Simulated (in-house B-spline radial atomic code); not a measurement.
## Ionising the mendelevium ion Md³⁴⁺ with different functionals

Computed with an all-electron radial atomic-structure program (B-spline basis): four-component Dirac-Coulomb Hamiltonian, Fermi nucleus of rms radius 5.89206 fm, spin-restricted, spherical fractional occupations for the functionals. The ionisation energy is the difference of two self-consistent energies, [Kr] 4d10 4f14 5s2 5p5 → [Kr] 4d10 4f14 5s2 5p4, without Breit or QED terms; ε is the level of the shell that loses the electron (mean over j). The electron is taken from both j subshells in proportion to 2j + 1, so the result is a j average, not the step between ground levels.

```csv
method,rung,ΔSCF (eV),-ε(5p) (eV)
LDA exchange-only,LDA,1247.11,1226.95
PW91,GGA,1249.14,1229.03
OLYP,GGA,1250.31,1230.34
BP86,GGA,1249.10,1229.02
```

(1) How do they compare with the NIST value?

## Answers

(1) NIST lists 1210 eV ± 60 (tabulated theory, ground level to ground level). Errors run from +37.11 to +40.31 eV; all lie within about twice that uncertainty, so the table can't rank the methods.

Timing: 4 timed runs behind this needed 0.84 to 1.1 s of wall time each, on one thread (processor not recorded).
